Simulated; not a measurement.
Q: Species: the plutonium ion Pu4+. Configuration: [Rn] 5f4 (the NIST ground configuration). Calculated with a radial shooting solver on a logarithmic mesh with Libxc functionals: Dirac Kohn-Sham, PBEsol, spin-unpolarised, spherical densities, point nucleus; open shells fill j = l - 1/2 first. Some entries of the table are withheld. Estimate them.

| orbital | occ. | eigenvalue (eV) | r(max) (bohr) | <r^2> (bohr^2) |
|---|---|---|---|---|
| 1s1/2 | 2 | -122107.3 | 0.007796 | 0.0002458 |
| 2s1/2 | 2 | -23025.03 | 0.04694 | 0.003610 |
| 2p1/2 | 2 | -22212.98 | 0.03331 | 0.002477 |
| 2p3/2 | 4 | -17950.21 | 0.04251 | 0.003640 |
| 3s1/2 | 2 | -5883.505 | 0.1326 | 0.02338 |
| 3p1/2 | 2 | -5515.657 | 0.1227 | 0.02096 |
| 3p3/2 | 4 | -4527.852 | 0.1409 | 0.02706 |
| 3d3/2 | 4 | -3952.679 | (1) | 0.02025 |
| 3d5/2 | 6 | -3754.813 | (2) | 0.02186 |
| 4s1/2 | 2 | (3) | 0.2949 | 0.1079 |
| 4p1/2 | 2 | -1382.276 | 0.2907 | 0.1074 |
| 4p3/2 | 4 | -1121.796 | 0.3259 | 0.1345 |
| 4d3/2 | 4 | -858.9504 | 0.3132 | 0.1331 |
| 4d5/2 | 6 | -811.4116 | 0.3233 | 0.1416 |
| 4f5/2 | 6 | -465.5321 | 0.2734 | 0.1335 |
| 4f7/2 | 8 | -452.9083 | 0.2777 | 0.1376 |
| 5s1/2 | 2 | -379.4877 | 0.6091 | 0.4568 |
| 5p1/2 | 2 | -313.7970 | 0.6254 | 0.4940 |
| 5p3/2 | 4 | -250.2272 | 0.6976 | 0.6183 |
| 5d3/2 | 4 | -154.2954 | 0.7492 | 0.7709 |
| 5d5/2 | 6 | -144.7834 | 0.7725 | 0.8230 |
| 6s1/2 | 2 | -89.1503 | (4) | 2.126 |
| 6p1/2 | 2 | -69.2764 | 1.386 | 2.582 |
| 6p3/2 | 4 | -57.8294 | 1.567 | 3.299 |
| 5f5/2 | 4 | -43.3144 | 0.9614 | 1.769 |
| 5f7/2 | 0 | -42.0809 | 0.9790 | 1.846 |
| 6d3/2 | 0 | -34.0820 | 1.964 | 5.562 |
| 6d5/2 | 0 | -32.9173 | 2.030 | 5.919 |
| 7s1/2 | 0 | -31.1947 | 2.788 | 9.631 |

A: 
(1) 3d3/2 r(max) (bohr): 0.1082
(2) 3d5/2 r(max) (bohr): 0.1130
(3) 4s1/2 eigenvalue (eV): -1548.745
(4) 6s1/2 r(max) (bohr): 1.280

Timing: the calculation behind this took 0.24 s on one thread (processor not recorded).
